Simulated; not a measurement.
Reactions of CH5GeNOSi (`[GeH3][N]=C1O[SiH2]1`).

Gas-phase electronic energies from the program, PBE0-D4/def2-TZVP geometries. CCSD(T)/CBS adds triple-zeta CCSD(T) − MP2 to the extrapolated MP2 energy (def2 sets, frozen cores). This one scheme is used for every species. Double bonds are as drawn, so ΔE can hold a change between cis and trans. Functionals use def2-TZVPP. B3LYP here is the variant with VWN-RPA as its local correlation; programs differ in this. For Ge outer-core shells are correlated without core-valence functions, which leaves a few kJ/mol of doubt a bond. Scalar relativity is left out up to krypton. Each species was taken in one conformer, which may not be the lowest.

| reaction | MP2/CBS(def2) (kcal/mol) | ωB97M-V (kcal/mol) | CCSD/CBS(def2) (kcal/mol) | B3LYP-D4 (kcal/mol) |
| --- | --- | --- | --- | --- |
| `[GeH3]/[N]=C1\O[SiH2]1` + `CBS` → `CB[S][GeH3]` + `N=C1O[SiH2]1` | -6.6 | -7.3 | -7.0 | -6.7 |
| `[GeH3]/[N]=C1\O[SiH2]1` + `F[SiH2]F` → `F[SiH](F)[GeH3]` + `N=C1O[SiH2]1` | 4.6 | 1.1 | 1.9 | 1.3 |
| `[GeH3]/[N]=C1\O[SiH2]1` + `NB(O)Cl` → `NB(Cl)[O][GeH3]` + `N=C1O[SiH2]1` | 0.2 | -1.4 | -1.5 | -1.3 |
| `[GeH3]/[N]=C1\O[SiH2]1` + `NC=O` → `O=C[NH][GeH3]` + `N=C1O[SiH2]1` | 0.1 | -1.0 | -1.3 | 0.2 |
| `[GeH3]/[N]=C1\O[SiH2]1` + `CC=S` → `C[C](=S)[GeH3]` + `N=C1O[SiH2]1` | 6.5 | 6.4 | 6.3 | 7.0 |
| `[GeH3]/[N]=C1\O[SiH2]1` + `N=CO` → `N=[C](O)[GeH3]` + `N=C1O[SiH2]1` | 8.8 | 7.1 | 7.7 | 7.9 |

Give the CCSD(T)/CBS values in the same order. (An estimate is asked.)

Computed: -6.9, 2.2, -1.1, -1.0, 6.1, 7.6 kcal/mol.

Largest T1 diagnostic: 0.017, for `N=C1O[SiH2]1`.

Wall-clock times of runs on species here (5 to 11 atoms): PBE0-D4/def2-TZVPP single point (14 runs), 0.3 to 4 s each; B97M-V/def2-TZVPP single point (11 runs), 0.85 to 11 s each; PBE0-D4/def2-TZVP relaxation (14 runs), 1.9 to 56 s each; PBE0-D4/def2-TZVP vibrational analysis (11 runs), 4.1 s to 3.2 min each. They ran on 2 to 4 threads of various AMD EPYC, Arm Neoverse and Intel Xeon processors (where recorded). Some hosts were shared with other jobs. The program was a development build.
